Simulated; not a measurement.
All-electron atom: Tb2+ in [Xe] 4f9. Calculated with a radial shooting solver on a logarithmic mesh with Libxc functionals: scalar-relativistic Kohn-Sham, PBE, spin-polarised, spherical densities, point nucleus; open shells are filled with parallel spins first (spin-orbit coupling, left out, can overturn this in heavy ions).

Normalised radial functions P(r) = r R(r), r in bohr:

```
   r/bohr * 4d down, o 6s up (the largest magnitude, 1.4, reaches the edge; | marks zero, & curves that meet)
 0.002229                             *o
 0.003021                             *o
 0.004095                             *o
 0.005549                             *o
 0.007521                             *o
  0.01011                             *o
   0.0137                             *o
  0.01857                             *o
  0.02517                             o*
  0.03411                            o| *
  0.04623                           o |   *
  0.06266                           o |      *
  0.08492                            o|          *
   0.1151                             |o             *
    0.156                             | o            *
   0.2114                             | o      *
   0.2865                        *   o|
   0.3883         *               o   |
   0.5262  *                       o  |
   0.7131      *                      | o
   0.9665                *            |     o
    1.299                        *    |   o
    1.761                          o *|
    2.387                   o         *
    3.235                 o           *
    4.384                    o        *
    5.941                         o   *
    8.052                            o*
    10.91                             &
```

4d down: eigenvalue -158.11 eV, 1 radial node at r = 0.261 bohr, <r> = 0.625 bohr, 90 % of the charge inside 0.940 bohr. 6s up (empty): eigenvalue -14.459 eV, 5 radial nodes at r = 0.0261, 0.103, 0.269, 0.625, 1.57 bohr, <r> = 3.40 bohr, 90 % of the charge inside 4.87 bohr.

The calculation behind this took 0.34 s (wall time) on one thread (processor not recorded).
